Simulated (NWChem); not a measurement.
# B2H6; SMILES of its parts B.B

```xyz
8

B      0.0000     0.8845     0.0000
B      0.0000    -0.8845     0.0000
H      0.0000     0.0000     0.9758
H      1.0409     1.4628     0.0000
H     -1.0409     1.4628     0.0000
H      0.0000     0.0000    -0.9758
H      1.0409    -1.4628     0.0000
H     -1.0409    -1.4628     0.0000
```
Atoms are numbered in this order, from 1.

Coordinates come from a B3LYP/6-31G* (spherical d) optimisation.

Symmetry labels are those of D2h in the frame above (b1 and b2, or b-type labels, depend on it).

Q: List the 4 lowest vertical singlet excitations from B3LYP/6-31G* (spherical d), TDA (NWChem).

A: 
```tsv
state	energy (eV)	oscillator strength	symmetry	leading excitation (squared amplitude)
S1	6.74	0.000	b2g	HOMO → LUMO (1.00)
S2	7.92	0.000	b3g	HOMO−1 → LUMO (0.99)
S3	8.24	0.000	au	HOMO−2 → LUMO (1.00)
S4	9.86	0.000	b1g	HOMO → LUMO+1 (0.99)
```
